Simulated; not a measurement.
The hafnium ion Hf68+, configuration [He] 2s1.5 3s0.5 (fractional occupations, a model configuration). All-electron calculation, Dirac Kohn-Sham, PBE, spin-unpolarised, spherical densities, finite nucleus; Fermi nuclear charge, rms radius 5.347 fm. Program: a radial shooting solver on a logarithmic mesh with Libxc functionals.

Unscreened Slater integrals over Kohn-Sham orbitals (hartree). Large and small components are both included. Empty in this configuration: 2p1/2.

| integral | value |
|---|---|
| F0(3s1/2,3s1/2) | 5.0465 |
| F0(3s1/2,2s1/2) | 6.4797 |
| G0(3s1/2,2s1/2) | 0.62721 |
| F0(3s1/2,1s1/2) | 7.8119 |
| G0(3s1/2,1s1/2) | 0.52459 |
| F0(3s1/2,2p1/2) | 6.7066 |
| G1(3s1/2,2p1/2) | 0.71581 |
| F0(2s1/2,2s1/2) | 11.893 |
| F0(2s1/2,1s1/2) | 17.103 |
| G0(2s1/2,1s1/2) | 2.0630 |
| F0(2s1/2,2p1/2) | 12.901 |
| G1(2s1/2,2p1/2) | 6.6321 |
| F0(1s1/2,1s1/2) | 50.206 |
| F0(1s1/2,2p1/2) | 20.094 |
| G1(1s1/2,2p1/2) | 3.6241 |
| F0(2p1/2,2p1/2) | 14.601 |

The calculation behind this needed 0.06 s (wall time) on one thread (processor not recorded).
